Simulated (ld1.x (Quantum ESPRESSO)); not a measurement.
## Pseudopotential generation for ytterbium: PAW, LDA (PZ), scalar-relativistic.

```json
{
 "Element": "ytterbium (Yb)",
 "Generator": "ld1.x (Quantum ESPRESSO) 7.5",
 "Type": "PAW",
 "Functional": "LDA (PZ)",
 "Relativity": "scalar-relativistic",
 "Frozen core": "[Kr] 4d10",
 "Valence charge": "24",
 "Reference configuration": "4f14 5s2 5p6 5d0 6s1 6p0 (charge +1)",
 "Partial waves": "5s (bound): rcut 1.60, rcutus 1.95 bohr; 6s (bound): rcut 1.60, rcutus 1.95 bohr; 5p (bound): rcut 1.90, rcutus 2.40 bohr; 6p (bound, empty): rcut 1.90, rcutus 2.40 bohr; 5d (bound, empty): rcut 1.90, rcutus 2.45 bohr; 5d channel at 1.3 Ry: rcut 1.90, rcutus 2.45 bohr; 4f (bound): rcut 0.70, rcutus 0.80 bohr; 4f channel at 2.65 Ry: rcut 0.70, rcutus 0.80 bohr",
 "Local potential": "all-electron potential smoothed inside 1.95 bohr (lloc = -1)",
 "Core correction": "Bessel-smoothed model core inside 0.80 bohr",
 "Augmentation charge": "PSQ, inside the norm-conserving radii"
}
```

All-electron outer shells of the reference configuration (LDA (PZ), scalar-relativistic, ld1.x):

```csv
shell,level (eV),outermost node (bohr),outermost maximum (bohr)
4p,-344.40,0.26,0.48
4d,-184.58,0.24,0.49
5s,-61.99,0.58,1.07
5p,-34.46,0.62,1.24
4f,-10.06,–,0.49
6s,-9.56,1.46,3.05
5d,-6.75,0.70,1.97
6p,-5.67,1.78,4.01
```

Calculated quality:

| Property | Result |
| --- | --- |
| Configuration tests | test run stopped at test 3 of 9 (negative rho) |
| Lowest eigenvalue of the overlap operator | -3.54 (d channel); it is negative, so in a basis up to 400 Ry S is not positive definite and the file is unfit for use |
| Density cutoff estimated by the generator | 1319 Ry |

The ghost test of this file was not conclusive. Its overlap operator is not positive definite in a basis up to 400 Ry (lowest eigenvalue p -0.72, d -3.54), so the file is unfit for use: the generalised eigenproblem breaks down once the basis is large enough, and its test numbers describe a broken file.

Generation and tests took about 2.9 s on one core of a shared server CPU.
